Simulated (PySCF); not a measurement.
## Electron correlation in Fr⁴⁸⁺ (francium, charge +48)

Starting occupation: [Kr] 4d3, 4d3/2 with m_j = -1/2, +1/2, +3/2. Computed with PySCF 2.14 in an uncontracted even-tempered set (16 s from 6.8 bohr⁻², ratio 2.8; 14 p from 8.9 bohr⁻², ratio 2.8; 9 d from 8.9 bohr⁻², ratio 2.8; 3 f from 33 bohr⁻², ratio 3), with X2C-1e with screened-nucleus spin-orbit coupling, Gaussian nucleus. Frozen: [Ar] 3d10; 11 electrons correlated; the 90 highest virtual spinors left out.

MP2 pair energies summed by pair of shells (mhartree):

| pair | energy | share (%) |
| --- | --- | --- |
| 4p3/2-4p3/2 | -103.65 | 33.7 |
| 4d3/2-4p3/2 | -71.39 | 23.2 |
| 4p1/2-4p3/2 | -32.30 | 10.5 |
| 4d3/2-4d3/2 | -24.19 | 7.9 |
| 4d3/2-4p1/2 | -20.46 | 6.7 |
| 4p3/2-4s1/2 | -17.73 | 5.8 |
| 4d3/2-4s1/2 | -15.31 | 5.0 |
| 4p1/2-4s1/2 | -9.28 | 3.0 |
| 4s1/2-4s1/2 | -7.21 | 2.3 |
| 4p1/2-4p1/2 | -6.04 | 2.0 |

Total MP2 correlation energy: -307.54 mhartree.

At this charge the one-electron X2C treatment keeps the bare 1/r₁₂, with no two-electron picture change or Breit term. The effect here is smaller than on the frozen 1s shell.

Timing: the PySCF run behind this took 1 s of wall time on one thread of Arm Neoverse V1. The host was shared with other jobs, which can slow a run. Work shared with other runs, such as the integrals, isn't counted.
